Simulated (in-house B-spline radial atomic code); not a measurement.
# Bk: [Rn] 5f9 7s2

Level of theory: Dirac-Kohn-Sham HSE06, spherical fractional occupations, Fermi nucleus of rms radius 5.81532 fm; calculated with an all-electron radial atomic-structure program (B-spline basis).

Screening seen three ways: the hydrogenic charge with the same mean radius, Z_r = [3n² - l(l+1)]/(2<r>), the one with the same energy, Z_e = n√(-2ε), and Slater's rules. Values are occupation-weighted means over j. An effective charge above Z reflects the relativistic contraction of the inner shells.

```
shell  electrons   ε (eV)  <r> (bohr)     Z_r    Z_e  Slater
   1s          2  -131910      0.0126  119.01  98.47   96.70
   2s          2   -25195     0.05202  115.34  86.06   92.85
   2p          6   -21025     0.04907  101.90  78.62   92.85
   3s          2  -6489.3      0.1357   99.45  65.52   85.75
   3p          6  -5321.4      0.1401   89.21  59.33   85.75
   3d         10  -4182.3      0.1295   81.08  52.60   75.85
   4s          2  -1715.4      0.2936   81.75  44.91   69.25
   4p          6  -1326.9      0.3159   72.81  39.50   69.25
   4d         10  -903.91      0.3297   63.70  32.60   57.85
   4f         14  -497.99      0.3218   55.94  24.20   46.45
   5s          2  -392.76      0.6032   62.17  26.86   39.35
   5p          6  -267.24      0.6761   53.99  22.16   39.35
   5d         10  -125.99      0.7915   43.59  15.21   25.85
   6s          2  -56.952       1.336   40.41  12.28   11.60
   6p          6  -26.617       1.675   31.65   8.39   11.60
   7s          2  -4.2016           4   18.37   3.89    2.85
   5f          9  -3.8544        1.26   25.00   2.66   16.20
```

The least bound orbital is 5f7/2 at -3.224 eV, while the most diffuse is 7s1/2 (<r> = 4 bohr against 1.285 bohr): energy order and size order differ.

Spin-orbit splittings of the orbital energies (j = l + 1/2 above j = l - 1/2 when positive): 2p 4997 eV, 3p 1170 eV, 3d 229.5 eV, 4p 314.1 eV, 4d 56.75 eV, 4f 15.4 eV, 5p 78.7 eV, 5d 11.83 eV, 6p 12.48 eV, 5f 1.47 eV.

For the 1s electron the small component carries 14.4 % of the norm, the zero-frequency Breit interaction raises the level by 616.5 eV, self-energy by 436.3 eV, and vacuum polarisation lowers it by 118 eV.

The density falls to 0.001 bohr⁻³ at 5.133 bohr; Σ<r²> = 93.053 bohr² gives, by the non-relativistic formula and without the paramagnetism of open shells, a Langevin diamagnetic susceptibility of -73.7×10⁻⁶ cm³/mol.

Caution: exact exchange at fractional occupations of open shells leaves self-interaction of up to several eV.

The run behind this took 14 s (wall time) on one thread (processor not recorded).
